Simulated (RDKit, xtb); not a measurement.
Molecule: 1,1,1,3,3-pentafluoropropane, C3H3F5, net charge 0, singlet state. SMILES: C(F)(CC(F)F)(F)F

Atoms: F1, C2, F3, C4, C5, F6, F7, F8, H9, H10, H11. Bonds: F1-C2, C2-F3, C2-C4, C2-H9, C4-C5, C4-H10, C4-H11, C5-F6, C5-F7, C5-F8.

Optimised bond lengths (Å) and angles (degrees) at several levels: GFN-FF with xtb; UFF with RDKit; GFN1-xTB with xtb.

| coordinate | GFN-FF | UFF | GFN1-xTB |
|---|---|---|---|
| F1-C2 | 1.337 | 1.383 | ? |
| C2-F3 | 1.335 | 1.383 | ? |
| C2-C4 | 1.521 | 1.531 | ? |
| C2-H9 | 1.106 | 1.111 | ? |
| C4-C5 | 1.531 | 1.532 | ? |
| C4-H10 | 1.093 | 1.112 | ? |
| C5-F6 | 1.343 | 1.383 | ? |
| C5-F7 | 1.342 | 1.384 | ? |
| F1-C2-F3 | 111.6 | 108.8 | ? |
| F1-C2-C4 | 110.5 | 109.4 | ? |

Task: Fill in the missing entries.

Result: 
- F1-C2, GFN1-xTB: 1.347
- C2-F3, GFN1-xTB: 1.344
- C2-C4, GFN1-xTB: 1.526
- C2-H9, GFN1-xTB: 1.100
- C4-C5, GFN1-xTB: 1.517
- C4-H10, GFN1-xTB: 1.091
- C5-F6, GFN1-xTB: 1.334
- C5-F7, GFN1-xTB: 1.340
- F1-C2-F3, GFN1-xTB: 107.7
- F1-C2-C4, GFN1-xTB: 108.4
